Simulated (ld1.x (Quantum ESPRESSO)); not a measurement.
## Before and after: TM semilocal potential for curium (Cm)

Cm, norm-conserving Troullier–Martins (semilocal form), made with ld1.x (Quantum ESPRESSO) 7.5 (LDA (PZ), scalar-relativistic). Core [Xe] 4f14 5d10 6s2, reference 5f7 6p6 6d1 7s1.5 7p0 (charge +0.5). Waves: 7s (bound): rc 3.00 bohr; 6p (bound): rc 1.70 bohr; 6d (bound): rc 2.65 bohr; 5f (bound): rc 1.30 bohr. Local part: the f channel. Core correction: none.

All-electron outer shells of the reference configuration (LDA (PZ), scalar-relativistic, ld1.x):

```tsv
shell	level (eV)	outermost node (bohr)	outermost maximum (bohr)
5d	-124.13	0.40	0.73
6s	-59.39	0.71	1.23
6p	-29.21	0.82	1.49
5f	-10.02	0.40	0.91
7s	-7.36	1.60	3.15
6d	-5.02	0.98	2.22
7p	-3.31	2.04	4.42
```

Change: wave 5f (bound): rc 1.30 bohr becomes 5f (bound): rc 1.50 bohr.

Cutoffs: the cutoffs (Ry, on a coarse ladder) from which the occupation-weighted sum of valence levels, in a spherical-Bessel basis at the reference potential, stays within 10 and 1 mRy of its value at 400 Ry; they do not see the model core or the augmentation charge, which bear on the density cutoff. Errors are all-electron minus pseudo energies relative to the spin-unpolarised reference configuration.

Question: Predict the effect on cutoff, ghosts and configuration errors.

Answer: The potential gets softer (140 Ry and 160 Ry → 120 Ry and 140 Ry); the errors of the 8 common tests hardly move; neither file shows a bound ghost at the reference potential, the only one tested. A larger radius leaves more room for a smooth pseudo-wave, so fewer plane waves are needed. A semilocal file is local in each channel, so a ghost entry of none says nothing of the separable form that plane-wave codes build from it.

```csv
quantity,base,changed
"cutoff, loose",140 Ry,120 Ry
"cutoff, tight",160 Ry,140 Ry
loose cutoff by channel (10 mRy a level),"s 6 Ry, p 30 Ry, d 10 Ry, f 120 Ry","s 6 Ry, p 30 Ry, d 10 Ry, f 100 Ry"
bound ghosts,none,none
"tests counted (converged, no solver errors)",8 of 9,8 of 9
"error for 5f7 6p6 6d1 7s2 7p0, meV [ΔE -3.01 eV]",+2.0,+2.0
"error for 5f7 6p6 6d1 7s1 7p0, meV [ΔE 4.38 eV]",-2.7,-2.6
"error for 5f7 6p6 6d1 7s0 7p0, meV [ΔE 17.53 eV]",-15,-15
"error for 5f7 6p6 6d2 7s0 7p0, meV [ΔE 6.57 eV]",-17,-17
"error for 5f7 6p5 6d1 7s2 7p0, meV [ΔE 27.78 eV]",-66,-66
"error for 5f7 6p6 6d0 7s0 7p0, meV [ΔE 36.52 eV]",-5.4,-4.8
"error for 5f7 6p6 6d1 7s1.5 7p0 (spin-polarised), meV [ΔE -7.03 eV]",+8800,+8757
"error for 5f7 6p6 6d1 7s2 7p0 (spin-polarised), meV [ΔE -9.76 eV]",+8819,+8776
s: phases at 3.25 bohr within 0.05 rad from the reference energy up to (Ry; the scan ends near 5),1.5,1.5
p: phases at 3.25 bohr within 0.05 rad from the reference energy up to (Ry; the scan ends near 5),0.4,0.4
d: phases at 3.25 bohr within 0.05 rad from the reference energy up to (Ry; the scan ends near 5),1.8,1.8
f: phases at 3.25 bohr within 0.05 rad from the reference energy up to (Ry; the scan ends near 5),to the end of the scan,4.7
```

Base: Tests not counted: 5f7 6p6 6d1 7s1 7p1 (solver errors, printed error -23.1 eV). Changed file: Tests not counted: 5f7 6p6 6d1 7s1 7p1 (pseudo-atom not self-consistent, printed error -14.8 eV).

Run times: of two timed runs behind this, the shorter took 3.3 s of wall time and the longer 4 s, on one thread (processor not recorded).
